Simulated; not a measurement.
Gas-phase electronic energies from the program, PBE0-D4/def2-TZVP geometries. CCSD(T)/CBS adds triple-zeta CCSD(T) − MP2 to the extrapolated MP2 energy (def2 sets, frozen cores). This one scheme is used for every species. Functionals use def2-TZVPP. B3LYP here is the variant with VWN-RPA as its local correlation; programs differ in this. Scalar relativity is left out up to krypton. One conformer a species, not always the lowest.

Consider the formal hydrolysis of a C–Zn bond: `[F][Zn][CH2]BCl` + H₂O → `OCBCl` + `[F][ZnH]`.

`[F][Zn][CH2]BCl`:

Cartesian coordinates in Å:
```
F 1.761 -2.285 -1.540
Zn 1.048 -0.883 -0.774
C 0.319 0.709 0.059
B -1.082 0.252 0.428
Cl -1.407 -0.510 1.985
H 1.001 0.922 0.885
H 0.371 1.470 -0.723
H -2.010 0.325 -0.320
```

H₂O:

```xyz
3

O     0.031    0.382    0.067
H     0.583   -0.319    0.420
H    -0.614   -0.063   -0.487
```

`OCBCl`:

Z-matrix (Å, degrees):
```
C
B 1 1.549
O 1 1.404 2 119.2
H 1 1.105 2 106.4 3 -124.9
H 1 1.104 2 106.6 3 125.0
Cl 2 1.749 1 120.1 3 0.4
H 2 1.191 1 122.1 3 -179.7
H 3 0.962 1 108.3 2 -0.7
```

`[F][ZnH]`:

Z-matrix (Å, degrees):
```
Zn
F 1 1.750
H 1 1.507 2 180.0
```

CCSD(T)/CBS gives +125.6 kJ/mol.

Q: Another level gave +108.1 kJ/mol. Which?
A. r2SCAN-D4/def2-TZVPP
B. MP2/def2-TZVPP
C. CCSD(T)/def2-TZVPP
D. B3LYP-D4/def2-TZVPP

A: D. B3LYP-D4 108.1, MP2/def2-TZVPP 134.2, r2SCAN-D4 112.3, CCSD(T)/def2-TZVPP 120.7 kJ/mol.

Largest T1 diagnostic among the species: 0.018.

From PBE to PBE0 (25 % exact exchange), in def2-TZVPP and without D4, ΔE moves by +3.8 kJ/mol. In def2-TZVPP, CCSD(T) changes the Hartree–Fock value by +20.4 kJ/mol (the triples alone add +2.6 kJ/mol) and MP2 by +33.9 kJ/mol.

Wall-clock times of runs on species here (3 to 8 atoms): PBE0-D4/def2-TZVPP single point (4 runs), 0.2 to 4 s each on 2 to 4 threads; r2SCAN-D4/def2-TZVPP single point (4 runs), 0.45 to 6 s each on 2 to 4 threads; PBE0-D4/def2-TZVP vibrational analysis (3 runs), 0.8 to 99 s each on 2 threads; CCSD(T)/def2-TZVPP single point (2 runs), 0.3 to 58 s each on 2 threads. They ran on AMD EPYC 7R13 or Arm Neoverse V1 (where recorded). Some hosts were shared, so the times are rough. The program was a development build.
